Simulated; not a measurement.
```yaml
crystal:
  periodic: [false, false, false]
  atoms:
    - {symbol: C, position_ang: [-0.767832, 0.750619, -0.662866]}
    - {symbol: O, position_ang: [-0.905046, -0.653598, -0.916895]}
    - {symbol: Ge, position_ang: [0.318706, -1.477700, 0.149723]}
    - {symbol: Si, position_ang: [0.618700, 0.816421, 0.661960]}
    - {symbol: H, position_ang: [-0.502151, 1.278280, -1.586331]}
    - {symbol: H, position_ang: [-1.718979, 1.165198, -0.309398]}
    - {symbol: H, position_ang: [1.323353, -2.271410, -0.710024]}
    - {symbol: H, position_ang: [-0.388924, -2.456275, 1.108615]}
    - {symbol: H, position_ang: [0.220425, 1.310430, 2.007694]}
    - {symbol: H, position_ang: [1.884848, 1.486834, 0.260421]}
basis:
  gaussian: {orbitals: "6-311G**", fitting: {mean_field: def2-universal-jkfit}}
hamiltonian: {xc: {name: B2GP-PLYP}}
accuracy: high
output: {forces: true}
```

```sh
$ dft run in.yaml --threads 4 --pin off --events-out ev --progress --plain --max-ram 10444MiB
```

How does the program answer? (Estimate.)

The calculation gave: The input was rejected before any iteration.
```
Error: <dir> can't be read: No such file or directory (os error 2)
```
